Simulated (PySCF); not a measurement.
These 2 structures share the formula C8H18N2Si. The calculation used PySCF 2.14.0, PBE0-D3(BJ)/def2-SVP geometry optimisation, gas phase. Energies are electronic, without zero-point or thermal terms, for one conformer each. No frequencies were run at this level. Point groups hold within 0.08 Å.

Question: Rank from lowest to highest electronic energy at this level (kJ/mol).
A. Si(vinyl)2(NMe2)2 (`C=C[Si](C=C)(N(C)C)N(C)C`)
B. `C=C[Si](C=C)(NCC)NCC` (Si(vinyl)2(NHEt)2)

Answer: B (0.0), A (52.5).

```csv
SMILES,E (Eh),E rel (kJ/mol),dipole (D),point group,"A, B, C (MHz)"
C=C[Si](C=C)(NCC)NCC,-713.68590,0.0,0.44,C2,"1172, 653.2, 521.6"
C=C[Si](C=C)(N(C)C)N(C)C,-713.66589,52.5,0.26,near C2,"961.9, 792.6, 770.6"
```

Q: How do the relative energies change in single points at PBE0/pcSseg-1 (no added dispersion term) on the same geometries?

A: 
```
                  SMILES  PBE0-D3(BJ)/def2-SVP (kJ/mol)  PBE0/pcSseg-1 (kJ/mol)  shift
    C=C[Si](C=C)(NCC)NCC                            0.0                     0.0    0.0
C=C[Si](C=C)(N(C)C)N(C)C                           52.5                    58.8   +6.3
```

Each column counts from its own lowest isomer. The order is unchanged; the largest shift is 6.3 kJ/mol.

Wall times with 29 atoms in the input: PBE0/pcSseg-1 NMR shielding (2 runs), 55 to 63 s each; PBE0-D3(BJ)/def2-SVP geometry optimisation (2 runs), 3.5 to 8.4 min each. They ran on 2 threads of AMD EPYC 9B14 or Intel Xeon at 2.6 GHz. This isn't a like-for-like benchmark. The hosts were shared with other jobs.
